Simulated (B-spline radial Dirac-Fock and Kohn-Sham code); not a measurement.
**Ionisation of each subshell: Pa³⁺**

System: protactinium as Pa³⁺, configuration 1s2 2s2 2p6 3s2 3p6 3d10 4s2 4p6 4d10 4f14 5s2 5p6 5d10 5f2 6s2 6p6, inside a Watson sphere of charge -3 and radius 2 Å (a model of the Madelung potential; inside it an electron's potential energy is raised by 21.6 eV); nuclear rms radius 5.6995 fm (A = 231).

Input file task.json (cfg lists n, l and occupation; rrms is the nuclear radius in fm):

```json
{"items": [{
  "Z": 91,
  "q": 3,
  "cfg": [[1, 0, 2], [2, 0, 2], [2, 1, 6], [3, 0, 2], [3, 1, 6], [3, 2, 10], [4, 0, 2], [4, 1, 6], [4, 2, 10], [4, 3, 14], [5, 0, 2], [5, 1, 6], [5, 2, 10], [5, 3, 2], [6, 0, 2], [6, 1, 6]],
  "A": 231,
  "rrms": 5.6995,
  "watson": [-3, 2.0],
  "do": ["binding"]
}]}
```

Launch: `python xray_run.py task.json out`

Model: Dirac-Fock ΔSCF + Breit + QED. Program: a B-spline atomic structure program. Electron correlation is not included. Energies are counted from the vacuum level.

All terms are in eV, carry their sign (relaxation lowers the binding energy) and add up to the binding energy; ⟨r⟩ is the mean radius of the orbital in the initial state.

```
subshell  −ε (Koopmans)  relaxation    Breit  self-energy  vacuum polarisation  binding energy  ⟨r⟩ (bohr)
      1s       113412.2     -103.01  -461.90      -326.49                80.28        112601.1       0.014
      2s        21280.4      -61.46   -56.88       -52.93                12.52         21121.6       0.057
   2p1/2        20484.9      -67.21   -94.14        -4.31                 1.39         20320.6       0.047
   2p3/2        16855.3      -61.35   -50.72        -4.80                -0.38         16738.0       0.057
      3s         5434.7      -34.50   -11.12       -12.43                 2.92          5379.6       0.149
   3p1/2         5074.4      -36.06   -18.86        -1.32                 0.36          5018.5       0.141
   3p3/2         4231.7      -32.83    -9.42        -1.26                -0.12          4188.1       0.159
   3d3/2         3661.9      -36.50    -8.21         0.81                -0.13          3617.8       0.137
   3d5/2         3491.2      -35.43    -5.37         0.38                -0.12          3450.7       0.143
      4s         1419.7      -15.58    -2.47        -3.28                 0.78          1399.2       0.326
   4p1/2         1256.8      -15.72    -4.33        -0.27                 0.09          1236.6       0.324
   4p3/2         1035.6      -14.02    -1.82        -0.26                -0.04          1019.5       0.359
   4d3/2          774.4      -14.27    -1.29         0.25                -0.04           759.1       0.357
   4d5/2          733.3      -13.76    -0.62         0.14                -0.04           719.0       0.367
   4f5/2          389.2      -14.49     0.08         0.22                -0.03           375.0       0.359
   4f7/2          378.8      -14.22     0.37         0.18                -0.03           365.1       0.364
      5s          326.9       -5.88    -0.49        -0.78                 0.19           319.9       0.687
   5p1/2          261.9       -5.60    -0.86        -0.03                 0.02           255.4       0.716
   5p3/2          210.6       -4.83    -0.28        -0.03                -0.01           205.5       0.791
   5d3/2          111.9       -4.11    -0.11         0.07                -0.01           107.7       0.893
   5d5/2          104.1       -3.89     0.01         0.05                -0.01           100.3       0.921
      5f           8.02       -1.49     0.10         0.03                -0.01            6.65       1.495
      6s          55.97       -1.10    -0.09        -0.16                 0.04           54.67       1.531
   6p1/2          34.99       -0.95    -0.14         0.00                 0.00           33.90       1.686
   6p3/2          25.76       -0.68    -0.04         0.00                 0.00           25.04       1.891
```

For the deepest level, K (1s), the Breit terms make up -0.410 % of the binding energy, QED -0.219 % and orbital relaxation -0.091 %.

Spin-orbit splittings: 2p 3582.6 eV, 3p 830.4 eV, 3d 167.1 eV, 4p 217.1 eV, 4d 40.03 eV, 4f 9.94 eV, 5p 49.91 eV, 5d 7.42 eV.

Values without a named source are computed, but for edge energies of neutral atoms, which are taken from tables.
